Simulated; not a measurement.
Reactions of C₂H₂AlF₅O, SMILES `[F][Al]([F])[O]CC(F)(F)F`.

Isolated molecules relaxed with PBE0-D4/def2-TZVP; ΔE leaves out vibrations. CCSD(T)/CBS is the MP2 limit (def2-TZVPP, def2-QZVPP) plus CCSD(T) − MP2 in def2-TZVPP, frozen cores. This one scheme is used for every species. def2 core potentials past Kr. For Ga, I, Se, Te outer-core shells are correlated without core-valence functions, which leaves a few kJ/mol of doubt a bond. Scalar relativity is left out up to krypton. Each species was taken in one conformer, which may not be the lowest. Close contacts that the SMILES don't draw, and that count in the energies: F···Al 2.03 Å in `[F][Al]([F])[O]CC(F)(F)F`; H···Al 1.92 Å in `B[S][Al]([F])[F]`.

Question: Order these by ΔE at CCSD(T)/CBS, lowest first. (Best estimate.)
A. `[F][Al]([F])[O]CC(F)(F)F` + H₂Se → `[F][Al]([F])[SeH]` + `OCC(F)(F)F`
B. `[F][Al]([F])[O]CC(F)(F)F` + HI → `[F][Al]([F])[I]` + `OCC(F)(F)F`
C. `[F][Al]([F])[O]CC(F)(F)F` + H₂Te → `FC(F)(F)[TeH]` + `C[O][Al]([F])[F]`
D. `[F][Al]([F])[O]CC(F)(F)F` + `BS` → `B[S][Al]([F])[F]` + `OCC(F)(F)F`
E. `[F][Al]([F])[O]CC(F)(F)F` + `[Cl][GaH2]` → `[F][Al]([F])[Cl]` + `FC(F)(F)C[O][GaH2]`

Answer: B (-2.1 kJ/mol), A (+24.8 kJ/mol), D (+34.8 kJ/mol), E (+44.6 kJ/mol), C (+67.9 kJ/mol).

Largest T1 diagnostic: 0.015, for `B[S][Al]([F])[F]`.

Wall times of runs on species here (2 to 11 atoms): PBE0-D4/def2-TZVPP single point (14 runs), 0.25 to 13 s each on 2 to 4 threads, plus one NVIDIA H100 GPU for one of the runs; PBE0-D4/def2-TZVP vibrational analysis (13 runs), 1.5 s to 4.6 min each on 2 to 4 threads. They ran on various AMD EPYC, Arm Neoverse and Intel Xeon processors (where recorded). Some hosts and some GPUs were shared with other jobs. The program was a development build.
